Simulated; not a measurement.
Consider the isomerisation: `FCO[SiH2]BCl` → `OC(F)B([SiH3])Cl`.

Gas-phase electronic energies from the program, PBE0-D4/def2-TZVP geometries. CCSD(T)/CBS adds triple-zeta CCSD(T) − MP2 to the extrapolated MP2 energy (def2 sets, frozen cores). DFT in def2-TZVPP. One conformer a species, not always the lowest.

```csv
level,ΔE (eV)
B2PLYP,0.96
PBE0,0.85
```

**Question.** What does CCSD(T)/CBS give? (Estimate.)

**Answer.** Computed: +0.93 eV. The listed levels differ from it by 0.03, -0.08 eV.

Largest T1 diagnostic among the species: 0.014.

In def2-TZVPP, CCSD(T) changes the Hartree–Fock value by −0.23 eV (the triples alone add −0.03 eV) and MP2 changes it by −0.19 eV. From PBE to PBE0 (25 % exact exchange), in def2-TZVPP and without D4, ΔE moves by +0.08 eV.

CCSD(T)/CBS has its own doubt, a few kJ/mol and more with outer-core shells, so smaller differences from it don't rank the levels.

Wall-clock times of runs on species here: CCSD(T)/def2-TZVPP single point (2 runs), 3.1 to 6.3 min each. They ran on 4 threads of Arm Neoverse V1 or Intel Xeon Platinum 8259CL. Shared hosts; development build.
